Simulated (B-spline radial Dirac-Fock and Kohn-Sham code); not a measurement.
**X-ray scattering factor of Fm⁸³⁺**

System: the Fm⁸³⁺ ion, configuration 1s2 2s2 2p6 3s2 3p5.

Input of the calculation (task.json; shells as n, l, electrons):

```json
{"items": [{
  "Z": 100,
  "q": 83,
  "cfg": [[1, 0, 2], [2, 0, 2], [2, 1, 6], [3, 0, 2], [3, 1, 5]],
  "A": 257,
  "rrms": 5.8852,
  "do": ["scatter"],
  "s": [0.0, 0.05, 0.1, 0.15, 0.2, 0.25, 0.3, 0.35, 0.4, 0.45, 0.5, 0.6, 0.7, 0.8, 0.9, 1.0, 1.1, 1.2, 1.4, 1.6, 1.8, 2.0, 2.5, 3.0, 3.5, 4.0, 5.0, 6.0],
  "pz": [0, 0.1, 0.14, 0.21, 0.3, 0.44, 0.63, 0.92, 1.3, 1.9, 2.8, 4.0, 5.8, 8.4, 12.0, 18.0, 25.0, 37.0, 53.0, 77.0, 110.0],
  "hv_scatter": [5000, 8047.8, 10000, 17479.3, 30000, 100000, 500000, 1000000]
}]}
```

Launch: `python xray_run.py task.json out`

Level of theory: configuration-average Dirac-Fock orbitals; a B-spline atomic structure program. f₀ is the Fourier transform of the spherical electron density, S the Waller-Hartree incoherent function, and s = sin θ/λ.

| s (Å⁻¹) | f₀ | S |
| --- | --- | --- |
| 0 | 17.000 | 0.000 |
| 0.05 | 16.997 | 0.003 |
| 0.1 | 16.989 | 0.013 |
| 0.15 | 16.975 | 0.029 |
| 0.2 | 16.956 | 0.051 |
| 0.25 | 16.932 | 0.080 |
| 0.3 | 16.902 | 0.114 |
| 0.35 | 16.867 | 0.155 |
| 0.4 | 16.827 | 0.202 |
| 0.45 | 16.781 | 0.255 |
| 0.5 | 16.730 | 0.313 |
| 0.6 | 16.614 | 0.447 |
| 0.7 | 16.478 | 0.601 |
| 0.8 | 16.324 | 0.775 |
| 0.9 | 16.152 | 0.967 |
| 1 | 15.963 | 1.174 |
| 1.1 | 15.759 | 1.396 |
| 1.2 | 15.541 | 1.630 |
| 1.4 | 15.067 | 2.128 |
| 1.6 | 14.551 | 2.652 |
| 1.8 | 14.005 | 3.190 |
| 2 | 13.438 | 3.731 |
| 2.5 | 11.997 | 5.038 |
| 3 | 10.626 | 6.219 |
| 3.5 | 9.412 | 7.248 |
| 4 | 8.396 | 8.131 |
| 5 | 6.929 | 9.535 |
| 6 | 5.990 | 10.599 |

f₀ starts at the number of electrons, 17, and has fallen to half at s ≈ 3.95 Å⁻¹. The sum of ⟨r²⟩ over the electrons is 0.1483 bohr².

Values without a named source are computed, but for edge energies of neutral atoms, which are taken from tables.
